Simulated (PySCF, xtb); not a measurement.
Ge(H)(Me)2(OH) (C₂H₈GeO), SMILES [CH3][GeH]([OH])[CH3].

GFN2-xTB in xtb at its own geometry gives an orbital gap of 8.37 eV and a dipole moment of 2.53 D.

The structure is a stationary point at B3LYP-D3(BJ)/def2-SVP. Other conformers were not sampled.

What does B3LYP/def2-TZVP run with PySCF give? (The exact figures need the calculation; the answer reports its results.)

gap 7.95 eV (levels -7.63 and 0.32 eV), dipole 2.15 D.
